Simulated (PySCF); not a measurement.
A series of related molecules.

All values: PBE0/def2-SVPD (PySCF) at GFN2-xTB geometries, gas phase, one conformer each. Core orbitals are frozen in the response; Δα² is half the sum of the squared differences of the principal polarisabilities.

Question: Rank by mean static polarisability, lowest first.
A. `Fc1ccc([SiH3])nc1`
B. `[SiH3]c1cnc(Cl)cn1`
C. `[SiH3]c1ccc(Cl)cn1`

Answer: A (13.42 Å³), B (15.17 Å³), C (15.78 Å³).

Question: Rank by polarisability anisotropy Δα, lowest first.
A. `[SiH3]C1=NN=C(Cl)C=C1`
B. `[SiH3]c1ccc(Cl)cn1`
C. `Fc1ccc([SiH3])nc1`

Answer: C (7.82 Å³), A (10.63 Å³), B (11.09 Å³).

Question: Rank by dipole moment, highest first.
A. `Fc1ccc([SiH3])nc1`
B. `[SiH3]c1ccc(Cl)nn1`
C. `[SiH3]c1cnc(Cl)cn1`

Answer: B (4.07 D), A (1.75 D), C (1.40 D).

All values together:

```
            SMILES                 change     formula  μ (D)  HOMO (eV)  LUMO (eV)  α (Å³)  Δα (Å³)  electrons  α per electron (Å³)
[SiH3]c1ccc(Cl)cn1                 parent   C5H6ClNSi   1.73      -7.53      -1.42   15.78    11.09         74                0.213
[SiH3]c1cnc(Cl)cn1  ring CH replaced by N  C4H5ClN2Si   1.40      -7.56      -1.94   15.17    11.17         74                0.205
[SiH3]c1ccc(Cl)nn1  ring CH replaced by N  C4H5ClN2Si   4.07      -7.04      -1.92   15.02    10.63         74                0.203
 Fc1ccc([SiH3])nc1       Cl replaced by F    C5H6FNSi   1.75      -7.53      -1.32   13.42     7.82         66                0.203
```

Question: Give the shifts from the parent, `[SiH3]c1ccc(Cl)cn1`.

Answer: 
```
            SMILES  change in μ (D)  change in HOMO (eV)  change in LUMO (eV)  change in mean α (Å³)
[SiH3]c1cnc(Cl)cn1            -0.33                -0.03                -0.52                  -0.61
[SiH3]c1ccc(Cl)nn1            +2.34                +0.49                -0.50                  -0.76
 Fc1ccc([SiH3])nc1            +0.02                 0.00                +0.10                  -2.36
```

Timing: 4 timed runs behind this (TDDFT PBE0/def2-SVPD; inputs of 13 to 14 atoms) took 68 s to 2.7 min of wall time each, on one thread of Arm Neoverse N1 or Intel Xeon at 2.5 GHz. The hosts were shared with other jobs.
